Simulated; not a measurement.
Pulling on the Sn1–I3 bond in HISn (SMILES [SnH][I]) (multiplicity 1 held, fragments rigid). Energies count from the point at 2.758 Å.
Geometry at that point (charge 0, multiplicity 1):
```csv
atom,x (Å),y (Å),z (Å)
Sn,0.4523,0.9150,0.9654
H,0.7303,2.1769,-0.2634
I,-0.4405,-0.9043,-0.9058
```

Restricted levels (R-, RO-) in cc, def2 and unpolarised 6-31G sets keep to the state of the molecule at rest. Unrestricted levels (U-) break spin symmetry where that is lower. Active spaces are followed from a long bond inwards. Curves can end on different states.

Correlated levels freeze the cores. Filled d and f shells under p-block atoms count as core.

Codes used: unnamed code (Gaussian orbitals). Values without a source in brackets are computed. In def2 rows elements past Kr take small-core potentials, without spin–orbit coupling.

Task: One of these levels gives 55.76 kcal/mol for the energy at R = 8.827 Å. Name it.
A. CASSCF(6,4)/def2-SVP
B. R-CCSD(T)/def2-SVP
C. R-SCS-MP2/def2-SVP
D. U-MP2/def2-SVP

Result: A, CASSCF(6,4)/def2-SVP. The others give 64.69 (U-MP2/def2-SVP), 76.68 (R-SCS-MP2/def2-SVP), -17.83 (R-CCSD(T)/def2-SVP). The negative value is a failure of restricted coupled cluster, whose curve turns over as the bond breaks, and is not the true energy of the stretched bond.

Doubts at one or more of the structures used: a spin-contaminated determinant (U-MP2/def2-SVP); a restricted determinant that unrestricted orbitals would lower (R-SCS-MP2/def2-SVP, R-CCSD(T)/def2-SVP); other coupled-cluster roots lie near (R-CCSD(T)/def2-SVP); T1 above 0.05 (R-CCSD(T)/def2-SVP); active orbitals that take no part (CASSCF(6,4)/def2-SVP).

The program is an electronic-structure code.
